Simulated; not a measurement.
Ge25+, configuration [He] 2s2 2p3.

Method: scalar-relativistic Kohn-Sham, exchange-only LDA, spin-polarised, spherical densities, point nucleus; open shells are filled with parallel spins first; computed with a radial shooting solver on a logarithmic mesh with Libxc functionals.

Energy parts (hartree):
| part | energy |
|---|---|
| total | -1545.54779 |
| kinetic | 1581.29210 |
| electron-nucleus | -3261.63590 |
| Hartree | 170.42065 |
| exchange | -35.62464 |

Orbitals (lengths in bohr, moments of r in powers of bohr):
orbital  occ.  eigenvalue (hartree)      <r>  <1/r>
1s up       1             -457.3867  0.04696  32.38
1s down     1             -456.5204  0.04688  32.43
2s up       1             -97.72027   0.1992  7.531
2s down     1             -96.36331   0.2003  7.472
2p up       3             -93.00376   0.1715  7.372
2p down     0             -91.37255   0.1728  7.328

The highest occupied level is 2p up at -2530.8 eV. The density falls to 0.001 e/bohr^3 at r = 0.67 bohr. For comparison, the ionisation energy in NIST's Atomic Spectra Database is 2575 eV (semi-empirical). In exact Kohn-Sham theory the highest level is minus the ionisation energy, but local and semilocal functionals leave it too shallow, through self-interaction and a potential that decays too fast; potentials with the right tail come closer. Spin moment in Bohr magnetons: 3.

Cost: the calculation behind this took 0.06 s of wall time on one thread (processor not recorded).
